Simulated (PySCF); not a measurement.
Calculation: PySCF with B3LYP-D3(BJ)/def2-TZVP // r2SCAN-D4/def2-SVP. Isolated molecules, 0 K electronic values unless said otherwise. One relaxed conformer stands for a flexible species; it need not be the lowest. B3LYP has the VWN-RPA correlation part, as in Gaussian. 

Reference species: [W(NH2)6] (neutral, multiplicity 1).

| Quantity | Result |
|---|---|
| HOMO | -6.15 eV |
| HOMO–LUMO gap | 4.86 eV |
| charge on the central atom (Mulliken) | 1.19 e |

After one change: the HOMO decreases by 0.65 eV; the HOMO–LUMO gap drops by 0.31 eV; the charge on the central atom (Mulliken) falls by 0.05 e.

**Question.** Which change was made? The new species is one of these.
A) [W(CH3)6]
B) [W(NH2)3(CH3)3]
C) [W(NH2)(CH3)5]
D) [W(NH2)4(CH3)2]

**Answer.** A, [W(CH3)6]
